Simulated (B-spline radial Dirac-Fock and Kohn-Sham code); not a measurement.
# Electron momentum distribution of Md³⁵⁺: Compton profiles

System: mendelevium as Md³⁵⁺, [Kr] 4d10 4f14 5s2 5p4.

The computed values come from an atomic code on a B-spline grid: the impulse approximation on relativistic Hartree-Fock (Dirac-Fock) wave functions, averaged over the configuration. pz is in atomic units of momentum; subshell profiles are per electron, for a selection of subshells; open shells are spread over both j values by their weights.

```tsv
pz	J total	J 2s1/2	J 2p1/2	J 4f5/2	J 5p3/2
0	3.090	0.0230	0.0109	0.0384	0.120
0.3	3.084	0.0230	0.0109	0.0384	0.120
0.4	3.079	0.0230	0.0109	0.0384	0.120
0.5	3.072	0.0230	0.0109	0.0384	0.120
0.6	3.065	0.0230	0.0109	0.0384	0.120
0.8	3.045	0.0230	0.0109	0.0384	0.119
1	3.020	0.0230	0.0109	0.0384	0.119
1.2	2.990	0.0230	0.0109	0.0384	0.117
1.4	2.955	0.0229	0.0109	0.0384	0.115
1.6	2.915	0.0229	0.0109	0.0384	0.113
1.8	2.871	0.0229	0.0109	0.0384	0.109
2	2.823	0.0228	0.0109	0.0384	0.105
2.5	2.691	0.0227	0.0109	0.0384	0.0903
3	2.553	0.0226	0.0109	0.0384	0.0725
4	2.294	0.0222	0.0109	0.0383	0.0385
5	2.084	0.0218	0.0109	0.0379	0.0195
7	1.719	0.0206	0.0109	0.0354	0.0141
10	1.164	0.0184	0.0108	0.0265	0.00665
15	0.6098	0.0141	0.0105	0.0109	0.00171
20	0.3557	0.00977	0.00990	0.00364	0.00119
30	0.1464	0.00376	0.00786	0.000382	0.000156
40	0.07233	0.00129	0.00553	4.90e-05	0.000119
60	0.02442	0.000535	0.00230	1.63e-06	5.22e-05
100	0.006136	0.000391	0.000407	< 1e-6	4.78e-06
```

J(0) = 3.090. The 5s1/2 subshell gives the largest part, 11 %.

Mean momentum ⟨p⟩ by subshell (a.u.): 1s1/2 135, 2s1/2 47.9, 2p1/2 61.5, 2p3/2 46.2, 3s1/2 23.3, 3p1/2 27.6, 3p3/2 23.1, 3d3/2 27.7, 3d5/2 26.4, 4s1/2 12.7, 4p1/2 14.3, 4p3/2 12.4, 4d3/2 14.1, 4d5/2 13.6, 4f5/2 15.1, 4f7/2 14.9, 5s1/2 7.41, 5p1/2 8.08, 5p3/2 7.37.
